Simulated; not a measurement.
`O[SiH](F)[Si](O)(O)O` + `O[SiH](Cl)CF` → `O[Si@H](Cl)C[Si@@H](O)F` + `O[Si](O)(O)F`  (redistribution)

Computed with an electronic-structure code on PBE0-D4/def2-TZVP structures; ΔE is electronic, products minus reactants. CCSD(T)/CBS is the MP2 limit (def2-TZVPP, def2-QZVPP) plus CCSD(T) − MP2 in def2-TZVPP, frozen cores. DFT in def2-TZVPP. One conformer a species, not always the lowest.

(1) Is it downhill or uphill in electronic energy at CCSD(T)/CBS, and by how much? (An estimate is asked.)

(2) What do these levels give: PBE-D4, r2SCAN-D4, ωB97X-V, B2PLYP, HF/def2-TZVPP, MP2/def2-TZVPP, SCS-MP2/def2-TZVPP, CCSD/def2-TZVPP, CCSD(T)/def2-TZVPP, HF/def2-QZVPP, SCS-MP2/def2-QZVPP, CCSD/CBS(def2)? (Estimate.)

Largest T1 diagnostic among the species: 0.012.

## Answers

(1) The program gave: Downhill: ΔE = -3.41 eV.

(2) Computed: PBE-D4 -3.00, r2SCAN-D4 -3.34, ωB97X-V -3.23, B2PLYP -3.31, HF/def2-TZVPP -3.43, MP2/def2-TZVPP -3.57, SCS-MP2/def2-TZVPP -3.45, CCSD/def2-TZVPP -3.42, CCSD(T)/def2-TZVPP -3.40, HF/def2-QZVPP -3.45, SCS-MP2/def2-QZVPP -3.47, CCSD/CBS(def2) -3.43 eV.

From PBE to PBE0 (25 % exact exchange), in def2-TZVPP and without D4, ΔE moves by −0.20 eV. The D4 term adds −0.04 eV with B3LYP and −0.02 eV with PBE0; it sums over pairs of atoms, weighted by their polarisabilities, and B3LYP, whose exchange is more repulsive, gets the larger term.

B3LYP here is the variant with VWN-RPA as its local correlation; programs differ in this.

Wall times of runs on species here (8 to 13 atoms): PBE-D4/def2-TZVPP single point (4 runs), 2.2 to 7 s each on 2 to 4 threads, plus one NVIDIA H100 GPU for 2 of the runs; PBE0-D4/def2-TZVP vibrational analysis, 1.8 min on 2 threads. They ran on AMD EPYC 7R13 or Arm Neoverse V1 (where recorded). Some hosts and some GPUs were shared, so the times are rough. The program was a development build.
